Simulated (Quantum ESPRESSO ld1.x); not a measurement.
Ac4+, configuration [Hg] 6p5. Method: scalar-relativistic Kohn-Sham, LDA (Slater exchange, Perdew-Zunger correlation), spin-polarised, spherical densities, point nucleus; open shells are filled with parallel spins first; computed with ld1.x of Quantum ESPRESSO 7.5.

Unscreened Slater integrals over Kohn-Sham orbitals (cm^-1). They are taken over the spin-up orbitals. Empty in this configuration: 5f, 6d, 7p, 7s.

\begin{tabular}{lr}
integral & value \\ \hline
F0(7p,7p) & 51883 \\
F2(7p,7p) & 28460 \\
F0(7p,7s) & 55860 \\
G1(7p,7s) & 32851 \\
F0(7p,6d) & 59799 \\
F2(7p,6d) & 25840 \\
G1(7p,6d) & 12226 \\
G3(7p,6d) & 10481 \\
F0(7p,5f) & 65001 \\
F2(7p,5f) & 18191 \\
G2(7p,5f) & 5277.9 \\
G4(7p,5f) & 4940.2 \\
F0(7s,7s) & 61676 \\
F0(7s,6d) & 67811 \\
G2(7s,6d) & 22898 \\
F0(7s,5f) & 75054 \\
G3(7s,5f) & 7756.4 \\
F0(6d,6d) & 78833 \\
F2(6d,6d) & 43243 \\
F4(6d,6d) & 29563 \\
F0(6d,5f) & 91765 \\
F2(6d,5f) & 37430 \\
F4(6d,5f) & 21903 \\
G1(6d,5f) & 25998 \\
G3(6d,5f) & 19525 \\
G5(6d,5f) & 14764 \\
F0(5f,5f) & 126570 \\
F2(5f,5f) & 63106 \\
F4(5f,5f) & 40890 \\
F6(5f,5f) & 29861 \\
\end{tabular}

Time and hardware: the calculation behind this took 1.6 s of wall time on one thread (processor not recorded).
